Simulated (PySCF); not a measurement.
Ligand exchange on a metal centre used in film growth or etching (Zr OCH3-Br). All species are isolated molecules in the gas phase. One relaxed conformer stands for each flexible species; it need not be the lowest.

These are TPSSh-D3(BJ)/def2-TZVP // r2SCAN-D4/def2-SVP run with PySCF values and carry that method's errors. All candidates: neutral, multiplicity 1. 

| Quantity | Value |
|---|---|
| LUMO | -0.07 eV |
| HOMO | -6.70 eV |
| HOMO–LUMO gap | 6.63 eV |

Q: Say which member has these values.
(A) [Zr(OCH3)4]
(B) [Zr(Br)4]
(C) [Zr(OCH3)2(Br)2]
(D) [Zr(OCH3)(Br)3]

A: A, [Zr(OCH3)4]. The others give [Zr(OCH3)2(Br)2]: -1.77 eV, -7.46 eV, 5.70 eV; [Zr(OCH3)(Br)3]: -2.52 eV, -7.84 eV, 5.32 eV; [Zr(Br)4]: -3.29 eV, -8.27 eV, 4.98 eV
